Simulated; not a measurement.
`FC[SiH3]` and `FC[SiH2][SiH2]F` differ in one atom or group.

PBE0-D4/def2-TZVP geometries, multiplicity 1. Each molecule was computed in one conformer, which needn't be the lowest.

```tsv
property	`FC[SiH3]`
size of the dipole moment (ωB97M-V/def2-TZVPP) / D	1.57
LUMO energy (PBE/def2-TZVPP) / eV	-0.31
HOMO–LUMO gap (PBE/def2-TZVPP) / eV	6.90
HOMO–LUMO gap (PBE0/def2-TZVPP) / eV	9.24
HOMO–LUMO gap (ωB97M-V/def2-TZVPP) / eV	13.08
size of the dipole moment (B3LYP/def2-TZVPP) / D	1.58
```

(1) What does the change do to each property? (Estimate.)

Answers

(1) The program gave:
```tsv
property	`FC[SiH2][SiH2]F`	shift
size of the dipole moment (ωB97M-V/def2-TZVPP) / D	1.73	0.16
LUMO energy (PBE/def2-TZVPP) / eV	-1.56	-1.25
HOMO–LUMO gap (PBE/def2-TZVPP) / eV	5.47	-1.43
HOMO–LUMO gap (PBE0/def2-TZVPP) / eV	7.58	-1.66
HOMO–LUMO gap (ωB97M-V/def2-TZVPP) / eV	11.40	-1.68
size of the dipole moment (B3LYP/def2-TZVPP) / D	1.75	0.17
```

With PBE0 the HOMO rises by 0.45 eV and the LUMO falls by 1.20 eV, so the gap narrows by about 1.65 eV. PBE moves the HOMO by 0.18 eV and ωB97M-V by 0.70 eV. The zero-point energy changes by 33.4 kJ/mol with +9 modes. Dipoles are sizes alone; their direction can turn.

B3LYP here is the variant with VWN-RPA as its local correlation; programs differ in this.

Wall times of runs on species here (8 to 11 atoms): PBE0-D4/def2-TZVPP single point (2 runs), 1.7 to 5.5 s each; PBE0-D4/def2-TZVP vibrational analysis (2 runs), 55 s to 3.8 min each. They ran on 2 to 4 threads of Arm Neoverse N1 or Arm Neoverse V2. The hosts were shared, so the times are rough. The program was a development build.
